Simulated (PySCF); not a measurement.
`F[C@H]1[C@@H](Br)[C@@H]1C(Cl)Cl`, C₄H₄BrCl₂F

Geometry:
```
atom   x (Å)   y (Å)   z (Å)
  F1  -0.834  -1.899  -1.223
  C2  -0.365  -0.654  -0.989
  C3  -1.213   0.318  -0.231
 Br4  -2.947  -0.195   0.397
  C5  -0.004  -0.298   0.424
  C6   1.223   0.508   0.745
 Cl7   2.661  -0.554   0.695
 Cl8   1.452   1.848  -0.402
  H9   0.235  -0.304  -1.821
 H10  -1.187   1.358  -0.523
 H11  -0.201  -1.072   1.158
 H12   1.179   0.944   1.745
```

Level of theory: TDDFT CAM-B3LYP/def2-SVPD circular dichroism and optical rotation, one conformer, gas phase in PySCF. Geometry: GFN2-xTB.

The molecule is flexible and this is one conformer; a measurement averages over conformers. The calculation is non-relativistic, which matters for the atoms heavier than Zn.

(1) Draw the ECD and absorption spectra from the lowest 8 states, each a Gaussian of half-width 0.35 eV at 1/e height.

Answers

(1) 
| E (eV) | λ (nm) | Δε (L mol⁻¹ cm⁻¹) | ε (L mol⁻¹ cm⁻¹) |
| --- | --- | --- | --- |
| 5.32 | 233 | -0.11 | 16 |
| 5.47 | 227 | -0.28 | 50.1 |
| 5.62 | 220 | -0.46 | 115 |
| 5.77 | 215 | -0.39 | 196 |
| 5.92 | 209 | 0.00 | 249 |
| 6.07 | 204 | +0.42 | 236 |
| 6.22 | 199 | +0.49 | 166 |
| 6.37 | 195 | +0.15 | 99.4 |
| 6.52 | 190 | -0.59 | 108 |
| 6.67 | 186 | -1.74 | 276 |
| 6.82 | 182 | -2.32 | 713 |
| 6.97 | 178 | +0.15 | 1510 |
| 7.12 | 174 | +6.82 | 2610 |
| 7.27 | 170 | +13.95 | 3650 |
| 7.42 | 167 | +15.93 | 4010 |

Δε uses R in velocity form, ε uses f in length form. Only the states computed contribute, so the short-wavelength end is incomplete.

The sign of the CD band at 174 nm isn't settled: the length form gives the opposite one.

Run time: the PySCF run behind this (12 atoms in its input) took 2.2 min (wall time) on one thread of Arm Neoverse V2, with a peak memory of 1.2 GiB. The host was shared with other jobs.
